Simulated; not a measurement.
`[CH3][SnH2][SiH2][InH][Cl]` and `[CH3][SnH2][SiH2]Cl` differ in one atom or group.

PBE0-D4/def2-TZVP geometries, multiplicity 1. Each molecule was computed in one conformer, which needn't be the lowest.

Elements past krypton have def2 core potentials.

| property | `[CH3][SnH2][SiH2][InH][Cl]` |
| --- | --- |
| HOMO–LUMO gap (ωB97M-V/def2-TZVPP) / eV | 8.72 |
| HOMO–LUMO gap (PBE/def2-TZVPP) / eV | 3.55 |
| LUMO energy (B3LYP/def2-TZVPP) / eV | -2.37 |
| LUMO energy (PBE0/def2-TZVPP) / eV | -2.13 |
| HOMO–LUMO gap (PBE0/def2-TZVPP) / eV | 5.25 |
| HOMO energy (PBE/def2-TZVPP) / eV | -6.36 |

Task: What does the change do to each property? (Estimate.)

Result: Computed: 
```
                               property  `[CH3][SnH2][SiH2]Cl`  shift
HOMO–LUMO gap (ωB97M-V/def2-TZVPP) / eV                  10.67   1.95
    HOMO–LUMO gap (PBE/def2-TZVPP) / eV                   5.16   1.61
    LUMO energy (B3LYP/def2-TZVPP) / eV                  -0.78   1.59
     LUMO energy (PBE0/def2-TZVPP) / eV                  -0.60   1.53
   HOMO–LUMO gap (PBE0/def2-TZVPP) / eV                   7.06   1.81
      HOMO energy (PBE/def2-TZVPP) / eV                  -6.57  -0.21
```

With PBE0 the HOMO falls by 0.28 eV and the LUMO rises by 1.53 eV, so the gap widens by about 1.81 eV. PBE moves the HOMO by -0.21 eV and ωB97M-V by -0.35 eV.

B3LYP here is the variant with VWN-RPA as its local correlation; programs differ in this.

Positive LUMOs are unbound, so they and the gaps depend on the basis.

Wall times of runs on species here (11 to 13 atoms): PBE0-D4/def2-TZVPP single point (2 runs), 2.3 to 3.8 s each on 2 to 4 threads, plus one NVIDIA H100 GPU for one of the runs; PBE0-D4/def2-TZVP vibrational analysis, 2.5 min on one NVIDIA H100 GPU, with 2 threads. They ran on AMD EPYC 7R13 or Arm Neoverse V1. The hosts and some GPUs were shared, so the times are rough. The program was a development build.
